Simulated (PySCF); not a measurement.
Compound: C₅H₉F₃N (doublet state).
Geometry (GFN2-xTB, Å), atoms numbered from 1 in this order:
```xyz
18
C5H9F3N angstrom
C     -2.7482    0.6256    0.1099
C     -1.5705   -0.3218    0.2878
C     -0.4574   -0.0305   -0.7235
N      0.5717   -0.9750   -0.6230
C      1.8773   -0.5495   -0.9328
C      2.5941   -0.0148    0.3189
F      3.8563    0.3436    0.0304
F      1.9962    1.0763    0.8154
F      2.6618   -0.9077    1.3041
H     -3.5200    0.4055    0.8430
H     -2.4338    1.6583    0.2454
H     -3.1804    0.5256   -0.8835
H     -1.1561   -0.2173    1.2915
H     -1.8887   -1.3570    0.1648
H     -0.1093    1.0142   -0.6433
H     -0.8973   -0.1270   -1.7340
H      1.9335    0.2698   -1.6716
H      2.4623   -1.4120   -1.2702
```

The hyperfine couplings belong to this conformer and change with its torsions.

As a line formula: `CCC[N]CC(F)(F)F` [radical].

The calculation used UKS B3LYP, pcH-1 on C F H N, non-relativistic, mean-field spin-orbit, GIAO in PySCF. The structure is a single GFN2-xTB conformer in the gas phase; no vibrational or solvent corrections. GFN2-xTB frequencies show an imaginary mode (29i cm⁻¹), so this geometry is no minimum at that level. The geometry wasn't refined by DFT: couplings that depend on bond lengths, twists or pyramidal angles can differ widely from those at the functional's own minimum. No stability test was run, so a lower SCF solution isn't excluded.

Break the g tensor into its mass correction, gauge correction and orbital-Zeeman/spin–orbit terms.

```json
{"Δg (ppt)": "relativistic mass correction", "1": "-0.22", "2": "-0.22", "3": "-0.22"}
{"Δg (ppt)": "gauge correction", "1": "0.00", "2": "0.05", "3": "0.04"}
{"Δg (ppt)": "orbital Zeeman/spin–orbit", "1": "0.05", "2": "1.92", "3": "6.14"}
{"Δg (ppt)": "total", "1": "-0.17", "2": "1.75", "3": "5.96"}
```

So g = 2.00215, 2.00407, 2.00828 and g_iso = 2.00483; the tensor is rhombic: the two nearest values differ by 31 % of g3 − g1. 

At 9.723 GHz, how far is the centre of the isotropic spectrum from where a free electron (g = 2.002319) resonates?

B = hν/(g μB) with μB/h = 13.99624 MHz/mT gives 346.94 mT for the free electron and 346.51 mT at g_iso, 0.43 mT lower.

What effective moment and Curie constant follow for a powder?

With the mean of g² = 4.0194 and S(S+1) = 0.75: μ_eff = √(⟨g²⟩S(S+1)) = 1.736 μB and χT = 0.12505·⟨g²⟩·S(S+1) = 0.377 cm³ K/mol (cgs; spin-Hamiltonian part alone).

In a frozen sample, at which fields do the three g values resonate at 9.5, 34, 94 and 263 GHz (hyperfine left aside), and which band first spreads them over more than twice a line width of 1.0 mT?

```csv
band,GHz,B(g3) mT,B(g2) mT,B(g1) mT,spread mT
X,9.5,337.98,338.69,339.01,1.03
Q,34.0,1209.61,1212.14,1213.31,3.70
W,94.0,3344.20,3351.22,3354.44,10.24
J,263.0,9356.66,9376.29,9385.30,28.64
```

The spread grows in proportion to the frequency. Q band is the first where it exceeds 2.0 mT.

The largest Mulliken spin populations are on N4 (+0.89), H16 (+0.09), C3 (-0.07) and C5 (-0.06). No atom but N4 exceeds +0.15. The positive populations add up to 1.13 and the negative ones to -0.13, together 2S = 1.

The HOMO–LUMO gaps are 8.40 eV among the α and 4.26 eV among the β orbitals.

The run took 94 s of wall time (with the writing of density and orbital grids) on one thread of an Arm Neoverse V1, no GPU, shared host with 32 logical CPUs at a one-minute load of 13, and the process peaked at 1.1 GiB of memory.
